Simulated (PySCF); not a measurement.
## Working out the ionisation energy of At

At [Xe] 4f14 5d10 6s2 6p5 (2P) → At⁺ [Xe] 4f14 5d10 6s2 6p4 (3P). All numbers are calculated (PySCF 2.14, scalar relativity through the core potential, in aug-cc-pVQZ-PP with ECP60MDF (7s7p5d3f2g, 92 functions)). Frozen: 5s2 5p6 5d10. Energies in hartree (1 hartree = 27.21139 eV):

```json
{"part": "UHF", "At (lower)": "-261.361313", "At⁺ (upper)": "-261.031549"}
{"part": "MP2 opposite-spin", "At (lower)": "-0.091805", "At⁺ (upper)": "-0.067806"}
{"part": "MP2 same-spin", "At (lower)": "-0.024590", "At⁺ (upper)": "-0.018564"}
```

**Question.** What does Hartree-Fock give?

**Answer.** (-261.031549) − (-261.361313) = 0.329764 hartree = 8.973 eV.

**Question.** What do MP2 and SCS-MP2 (6/5 opposite-spin, 1/3 same-spin) give?

**Answer.** The opposite-spin parts differ by 0.653 eV and the same-spin parts by 0.164 eV. MP2: 8.973 + (0.653) + (0.164) = 9.790 eV. SCS-MP2: 8.973 + 1.2 × (0.653) + (0.164)/3 = 9.811 eV.

Reference: 9.318 eV (measured; NIST Atomic Spectra Database, ionization energies), between the lowest levels; spin-orbit coupling is absent from the calculation.

What remains against the reference includes basis incompleteness, the frozen core and correlation beyond second order.
